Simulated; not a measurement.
Reactions of `F[CH]([AlH2])[SiH3]`.

Calculated with an electronic-structure code (gas phase, PBE0-D4/def2-TZVP geometries, no zero-point term in ΔE). CCSD(T)/CBS is the MP2 limit (def2-TZVPP, def2-QZVPP) plus CCSD(T) − MP2 in def2-TZVPP, frozen cores. This one scheme is used for every species. Functionals use def2-TZVPP. def2 core potentials past Kr. For I, Se outer-core shells are correlated without core-valence functions, which leaves a few kJ/mol of doubt a bond. Scalar relativity is left out up to krypton. One conformer a species, not always the lowest. Close contacts that the SMILES don't draw, and that count in the energies: Al···F 1.96 Å in `F[CH](F)[AlH2]`.

```tsv
reaction	ωB97M-V (eV)	CCSD(T)/CBS(def2) (eV)
`F[CH]([AlH2])[SiH3]` + `F[SiH2][SeH]` → `[AlH2][SeH]` + `F[SiH2]C(F)[SiH3]`	-0.64	-0.66
`F[CH]([AlH2])[SiH3]` + HI → `[AlH2][I]` + `FC[SiH3]`	-1.71	-1.78
`F[CH]([AlH2])[SiH3]` + `BB(C)CC` → `BB(C)C[SiH3]` + `C[CH](F)[AlH2]`	-0.34	-0.35
`F[CH]([AlH2])[SiH3]` + `C=CCO` → `C=CC[O][AlH2]` + `FC[SiH3]`	-1.51	-1.53
`F[CH]([AlH2])[SiH3]` + `C=C(F)CF` → `C=C(F)C[SiH3]` + `F[CH](F)[AlH2]`	-0.43	-0.42
`F[CH]([AlH2])[SiH3]` + H₂O → `O[SiH3]` + `F[CH2][AlH2]`	-0.94	-0.92
`F[CH]([AlH2])[SiH3]` + `N=C(O)F` → `N=C(F)O[SiH3]` + `F[CH2][AlH2]`	-0.71	-0.75
`F[CH]([AlH2])[SiH3]` + `N=C(N)O` → `N=C(O)[NH][AlH2]` + `FC[SiH3]`	-1.22	-1.26
`F[CH]([AlH2])[SiH3]` + `N=CS` → `[SiH3]/N=C\S` + `F[CH2][AlH2]`	-0.43	-0.46
`F[CH]([AlH2])[SiH3]` + `COB(F)O[SiH3]` → `F[CH]([SiH3])[AlH][SiH3]` + `COB(O)F`	0.88	0.83
```

Largest T1 diagnostic: 0.015, for `[SiH3]/N=C\S`.

Wall times of runs on species here (2 to 15 atoms): PBE0-D4/def2-TZVPP single point (27 runs), 0.2 to 7.5 s each; B97M-V/def2-TZVPP single point (19 runs), 0.55 to 16 s each; PBE0-D4/def2-TZVP relaxation (27 runs), 0.8 to 96 s each; CCSD(T)/def2-TZVPP single point (27 runs), 0.3 s to 16 min each. They ran on 2 to 4 threads of various AMD EPYC, Arm Neoverse and Intel Xeon processors (where recorded). Some hosts were shared, so the times are rough. The program was a development build.
